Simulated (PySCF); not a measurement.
PySCF job for B(H)3(HNMe2) cation (C2H10BN), SMILES B.CNC (of its parts, which are bonded in the computed structure), charge +1, multiplicity 2, PBE0/pcH-1. The structure is a stationary point at B3LYP-D3(BJ)/def2-SVP. The spin state was assumed, not searched. The isomer is the one that the SMILES or the coordinates give; other isomers of the formula were not compared.

```python
import numpy as np
from pyscf import gto, scf, dft
from pyscf.prop.hfc import uks as hfc

mol = gto.M(
    atom='''
    B     1.16776661    0.32341737    0.89995950
    H     2.18255919   -0.43300076    0.66495001
    H     2.08456562    0.59253045    0.03813724
    H     1.14223057    0.93062198    1.92308524
    C    -0.00452381   -1.14719204   -0.85299913
    N    -0.15313511   -0.15959477    0.26635700
    C    -0.99819924    1.02572535   -0.13661412
    H    -0.99816769   -1.45809672   -1.20008947
    H     0.53725172   -0.66690929   -1.67847832
    H     0.55398551   -2.02174070   -0.49552637
    H    -0.66628387   -0.63000727    1.02500890
    H    -1.97681967    0.66569283   -0.48052938
    H    -0.48968252    1.55865268   -0.95012960
    H    -1.12018797    1.69113350    0.72695475
    ''',
    basis='pcH-1',
    charge=1,
    spin=1,
    max_memory=1600,
    verbose=3,
)
mf = dft.UKS(mol, xc='pbe0').density_fit(auxbasis='def2-universal-jkfit')
mf.grids.level = 3
mf.conv_tol = 1e-10
mf.max_cycle = 100
mf.kernel()
fine, coarse = mf.grids, dft.Grids(mol).set(level=1).build(with_non0tab=True)
for _ in range(3):  # follow internal instabilities
    mf.grids = coarse
    mo, _, stable, _ = mf.stability(return_status=True, nroots=4)
    mf.grids = fine
    if stable:
        break
    mf.kernel(mf.make_rdm1(mo, mf.mo_occ))
A = hfc.HFC(mf).make_fcdip(mf.make_rdm1())  # Fermi contact and dipolar terms, MHz
print('atom   A(iso)/MHz   principal dipolar parts/MHz')
for i, a in enumerate(A):
    w = np.linalg.eigvalsh((a + a.T) / 2)
    print(f'{mol.atom_symbol(i):2s}{i + 1:3d} {w.mean():12.2f}', (w - w.mean()).round(2))
```

It prints:

```

WARN: HOMO -0.22857062221386 >= LUMO -0.228570622213855

converged SCF energy = -161.307024234456  <S^2> = 0.75247654  2S+1 = 2.002475
<class 'pyscf.df.df_jk.DFUKS'> wavefunction is stable in the internal stability analysis
atom   A(iso)/MHz   principal dipolar parts/MHz
B   1         9.28 [-34.6  -31.1   65.71]
H   2       479.71 [-18.13 -15.14  33.27]
H   3       464.98 [-18.18 -14.66  32.84]
H   4       -45.69 [-16.32  -1.8   18.12]
C   5         0.54 [-1.1  -0.36  1.46]
N   6        -5.26 [-0.67 -0.36  1.03]
C   7        19.00 [-2.16 -2.12  4.28]
H   8         0.12 [-1.5  -1.36  2.86]
H   9        -0.87 [-2.96 -2.6   5.56]
H  10         0.05 [-3.45 -2.54  5.98]
H  11        23.40 [-4.2  -3.27  7.47]
H  12        11.92 [-1.78 -1.19  2.98]
H  13        -0.77 [-3.79 -1.94  5.74]
H  14         0.06 [-2.94 -2.15  5.09]
```

Self-consistency was reached.

Cost: roughly 3 core-minutes.
